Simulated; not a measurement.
Reaction (formal exchange of groups at a C–C bond): `COCCOC` + `BC` → `CBCOC` + `COC`

Gas-phase electronic energies from the program, PBE0-D4/def2-TZVP geometries. CBS: MP2 limit from def2 TZ/QZ plus the TZ coupled-cluster correction, frozen cores. This one scheme is used for every species. Functionals use def2-TZVPP. Each species was taken in one conformer, which may not be the lowest.

`COCCOC`:

```xyz
16

C     0.996   -1.820   -0.911
O     1.406   -1.320    0.339
C     1.391    0.078    0.443
C     0.041    0.667    0.778
O    -0.803    0.631   -0.344
C    -2.077    1.142   -0.069
H    -0.062   -1.623   -1.107
H     1.587   -1.378   -1.725
H     1.170   -2.896   -0.895
H     2.078    0.332    1.256
H     1.770    0.542   -0.479
H     0.181    1.708    1.114
H    -0.404    0.103    1.613
H    -2.028    2.191    0.256
H    -2.583    0.561    0.715
H    -2.663    1.083   -0.986
```

`BC`:

Cartesian coordinates in Å:
```
B 0.545 0.108 -0.681
C -0.417 -0.160 0.502
H 1.734 0.098 -0.523
H 0.123 0.397 -1.765
H -0.006 -0.773 1.306
H -0.569 0.844 0.939
H -1.411 -0.514 0.222
```

`CBCOC`:

Cartesian coordinates in Å:
```
C 1.617 -1.256 0.883
B 1.475 0.096 0.137
C 0.112 0.673 -0.351
O -0.993 -0.155 -0.094
C -2.196 0.391 -0.552
H 1.614 -0.998 1.954
H 2.568 -1.762 0.706
H 0.780 -1.938 0.727
H 2.433 0.794 -0.063
H -0.027 1.672 0.106
H 0.203 0.887 -1.434
H -2.995 -0.313 -0.314
H -2.178 0.554 -1.640
H -2.414 1.354 -0.067
```

`COC`:

Cartesian coordinates in Å:
```
C 0.932 0.106 -0.685
O -0.042 0.829 0.012
C -0.937 -0.009 0.686
H 1.534 -0.518 -0.008
H 1.587 0.823 -1.180
H 0.482 -0.549 -1.445
H -0.422 -0.636 1.428
H -1.660 0.624 1.201
H -1.474 -0.670 -0.009
```

Is it downhill or uphill in electronic energy at CCSD(T)/CBS, and by how much? (Best estimate.)

Computed: Downhill: ΔE = -33.3 kJ/mol.

What do these levels give: r2SCAN-D4, PBE0-D4, PBE0, CCSD(T)/def2-TZVPP, MP2/def2-QZVPP, MP2/CBS(def2)? (Best estimate.)

Computed: r2SCAN-D4 -39.7, PBE0-D4 -38.6, PBE0 -40.2, CCSD(T)/def2-TZVPP -31.8, MP2/def2-QZVPP -33.5, MP2/CBS(def2) -34.0 kJ/mol.

Largest T1 diagnostic among the species: 0.010.

Wall-clock times of runs on species here (7 to 16 atoms): PBE0-D4/def2-TZVPP single point (4 runs), 1.1 to 2.4 s each on 2 to 4 threads, plus one NVIDIA H100 GPU for one of the runs; CCSD(T)/def2-QZVPP single point, 6.5 s on one NVIDIA H100 GPU, with 2 threads; CCSD(T)/def2-TZVPP single point (4 runs), 7 s to 3.1 min each on 2 to 4 threads, plus one NVIDIA H100 GPU for one of the runs; PBE0-D4/def2-TZVP vibrational analysis (3 runs), 36 s to 2.2 min each on 2 to 4 threads, plus one NVIDIA H100 GPU for one of the runs. They ran on various AMD EPYC and Arm Neoverse processors (where recorded). Some hosts and some GPUs were shared with other jobs. The program was a development build.
